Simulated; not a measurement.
Relaxation path of [AlH3]+ (intended: bonds Al1–H2, Al1–H3, Al1–H4) (every atom displaced at random, sigma 0.10 A). Level of theory: PBE/def2-TZVP, unrestricted as run.

```xyz
4

Al     0.0416     0.0044    -0.0197
H      0.6576    -0.4508     1.3116
H     -0.2264     1.3955    -0.2525
H     -0.4728    -0.9492    -1.0394
```
Charge +1, spin multiplicity 2.

Energy above the end point at the optimiser's evaluations (trial steps that it rejected included):

(evaluation, kcal/mol): (1, 27.75); (2, 10.65); (3, 5.29); (4, 3.51); (5, 2.78); (6, 2.48); (7, 1.87); (8, 0.87); (9, 0.51); (10, 0.07); (11, 0.02); (12, 0.00); (13, 0.00); (14, 0.00)

Distances along the way (Å):

```json
[
 {"evaluation": "1", "Al1–H3": "1.44", "Al1–H2": "1.54", "Al1–H4": "1.49"},
 {"evaluation": "3", "Al1–H3": "1.74", "Al1–H2": "1.65", "Al1–H4": "1.64"},
 {"evaluation": "6", "Al1–H3": "1.92", "Al1–H2": "1.59", "Al1–H4": "1.57"},
 {"evaluation": "8", "Al1–H3": "1.77", "Al1–H2": "1.62", "Al1–H4": "1.57"},
 {"evaluation": "11", "Al1–H3": "1.68", "Al1–H2": "1.68", "Al1–H4": "1.55"},
 {"evaluation": "14", "Al1–H3": "1.68", "Al1–H2": "1.68", "Al1–H4": "1.56"}
]
```

Outcome: the intended bonds are there; minimum (C2v). <S²> = 0.76.
